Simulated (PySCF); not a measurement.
Donors bound to B(CH3)3. Isolated molecules, 0 K electronic values unless said otherwise. One relaxed conformer stands for each flexible species; it need not be the lowest. Strings in code marks are SMILES.

The charge on the central atom (Mulliken) from two functionals at the same geometries (B3LYP-D3(BJ)/def2-SVP), both in PySCF: PBE-D3(BJ)/def2-TZVP and B3LYP-D3(BJ)/def2-TZVP. B3LYP has the VWN-RPA correlation part, as in Gaussian. 

| species | PBE-D3(BJ)/def2-TZVP (e) |
|---|---|
| adduct with H2O ([B(CH3)3(H2O)]) | -0.04 |
| adduct with CO ([B(CH3)3(CO)]) | 0.02 |
| adduct with pyridine ([B(CH3)3(pyridine)]) | -0.02 |
| adduct with NCH ([B(CH3)3(NCH)]) | 0.02 |
| adduct with CH3CN ([B(CH3)3(CH3CN)]) | 0.03 |
| adduct with CH3OH ([B(CH3)3(CH3OH)]) | 0.02 |

Task: What does B3LYP-D3(BJ)/def2-TZVP give for each?

Result: 
- adduct with H2O ([B(CH3)3(H2O)]): 0.06
- adduct with CO ([B(CH3)3(CO)]): 0.09
- adduct with pyridine ([B(CH3)3(pyridine)]): 0.15
- adduct with NCH ([B(CH3)3(NCH)]): 0.14
- adduct with CH3CN ([B(CH3)3(CH3CN)]): 0.15
- adduct with CH3OH ([B(CH3)3(CH3OH)]): 0.13
Over these rows, drawn at random from the members with no instability flagged (it was tested for open shells, ions and some series alone), PBE minus B3LYP-D3(BJ): mean -0.12 e, from -0.16 e to -0.08 e.
